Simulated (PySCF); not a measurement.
H6NSi2, charge -1, singlet, geometry from GFN2-xTB (a state made from the parent by changing its charge) (in this run its highest filled SCF level lies above zero, so its values depend strongly on the basis, on diffuse functions most of all); SVWN5/cc-pVDZ (PySCF).

Input for PySCF:
```python
from pyscf import gto, scf, dft

mol = gto.Mole()
mol.atom = '''
    Si    1.538730   -0.170087    0.141296
    N    -0.005309   -0.211218   -0.482634
    Si   -1.537183    0.231628   -0.000676
    H     2.462430   -0.797587   -0.847742
    H     2.154555    1.170854    0.424929
    H     1.815456   -0.902566    1.423667
    H    -2.136814   -0.464968    1.188026
    H    -2.484024   -0.061571   -1.115440
    H    -1.796097    1.672799    0.336320
'''
mol.basis = 'cc-pvdz'
mol.charge = -1
mol.spin = 0
mol.verbose = 5
mol.build()

mf = dft.RKS(mol)
mf.xc = 'lda,vwn'
mf.small_rho_cutoff = 0
mf.kernel()
mf.analyze()
```

The log (banner, timings and long lists left out):

```
PySCF version 2.14.0

[INPUT] verbose = 5
[INPUT] max_memory = 4000
[INPUT] num. atoms = 9
[INPUT] num. electrons = 42
[INPUT] charge = -1
[INPUT] spin (= nelec alpha-beta = 2S) = 0
[INPUT] symmetry False subgroup None
[INPUT] Mole.unit = angstrom
[INPUT] Symbol           X                Y                Z      unit          X                Y                Z       unit  Magmom
[...]
[INPUT] ---------------- BASIS SET ----------------
[INPUT] l, kappa, [nprim/nctr], expnt,             c_1 c_2 ...
[INPUT] N
[...]
                                1357              0.005389 -0.001208
                                309.3             0.027406 -0.005992
                                87.73             0.103207 -0.024544
                                28.56             0.278723 -0.067459
                                10.21             0.44854 -0.158078
                                3.838             0.278238 -0.121831
                                0.7466            0.01544 0.549003
[...]
                                2.917             0.217169
                                0.7973            0.510319
[...]
[INPUT] Si
[...]
                                11820             0.00209717 -0.000555116 0.000142236
                                2692              0.0108506 -0.00293805 0.000752185
                                763.4             0.0436754 -0.0117687 0.00302279
                                249.6             0.137653 -0.0402907 0.0103677
                                90.28             0.316644 -0.100609 0.0262563
                                35.29             0.418581 -0.196528 0.0523989
                                14.51             0.210212 -0.102382 0.0290959
                                4.053             0.0144952 0.52719 -0.178003
                                1.482             -0.0020359 0.593251 -0.346874
                                0.2517            0.000624186 0.0332652 0.62302
[...]
                                74.42             0.0298811 -0.00630328
                                23.48             0.127212 -0.0288255
                                8.488             0.320943 -0.069456
                                3.217             0.455429 -0.119493
                                1.229             0.268563 -0.0199581
                                0.2964            0.0188336 0.510268
[...]
[INPUT] H
[...]
                                1.962             0.137977
[...]
converged SCF energy = -634.546454875261
Total Energy =                        -634.546454875261361
[...]
3 H 2s           0.00566  -0.00675  -0.00038  -0.00579   0.01126
3 H 2px         -0.04897   0.14568   0.00157   0.09387  -0.09154
3 H 2py          0.00881  -0.14238  -0.06403  -0.02780   0.00544
3 H 2pz          0.05812  -0.24485   0.02563  -0.02620  -0.01942
4 H 1s           0.00734   0.00667  -0.00579  -0.00045  -0.00204
4 H 2s           0.01939   0.01290   0.00096   0.00104   0.00520
4 H 2px         -0.18406  -0.08816  -0.00914  -0.01149   0.01900
4 H 2py         -0.15942  -0.20166   0.20108   0.03982   0.03352
4 H 2pz         -0.07706   0.04293   0.05069  -0.03555   0.03054
5 H 1s          -0.01010   0.00578   0.00626  -0.00068  -0.00194
5 H 2s          -0.02560   0.01165  -0.00012   0.00064   0.00528
5 H 2px          0.15968  -0.01579   0.04737  -0.02405   0.01424
5 H 2py         -0.14945   0.16505   0.07598  -0.05135   0.00035
5 H 2pz          0.24529  -0.11951  -0.19611   0.01409   0.04421
6 H 1s          -0.00734   0.00667  -0.00579   0.00045  -0.00204
6 H 2s          -0.01939   0.01290   0.00096  -0.00104   0.00520
6 H 2px         -0.18131   0.08730   0.01170  -0.01115  -0.01816
6 H 2py         -0.05009   0.16766  -0.09929   0.05322  -0.00016
6 H 2pz          0.17276  -0.12062   0.18191  -0.00492   0.04569
7 H 1s          -0.00251  -0.01081  -0.00051   0.00511   0.00260
7 H 2s          -0.00566  -0.00675  -0.00038   0.00579   0.01126
7 H 2px         -0.05010  -0.15133  -0.00161   0.09456   0.09121
7 H 2py         -0.03631  -0.08205   0.06228  -0.00038  -0.01869
7 H 2pz         -0.04500  -0.26798  -0.02962   0.03646  -0.01087
8 H 1s           0.01010   0.00578   0.00626   0.00068  -0.00194
8 H 2s           0.02560   0.01165  -0.00012  -0.00064   0.00528
8 H 2px          0.15633   0.01492  -0.05037  -0.02389  -0.01342
8 H 2py         -0.28287  -0.19991  -0.19522  -0.04500   0.03235
8 H 2pz         -0.05957   0.03987  -0.07635   0.02860   0.03051
 ** Mulliken pop on meta-lowdin orthogonal AOs  **
 ** Mulliken pop  **
 ** Mulliken atomic charges  **
charge of    0Si =      0.40659
charge of    1N =     -0.86160
charge of    2Si =      0.40659
charge of    3H =     -0.14500
charge of    4H =     -0.16505
charge of    5H =     -0.16574
charge of    6H =     -0.16505
charge of    7H =     -0.14500
charge of    8H =     -0.16574

WARN: System has nonzero charge -1; the dipole moment is origin-dependent.
Location of origin: [0. 0. 0.]

Dipole moment(X, Y, Z, Debye):  0.00548,  0.21771,  0.49747
```
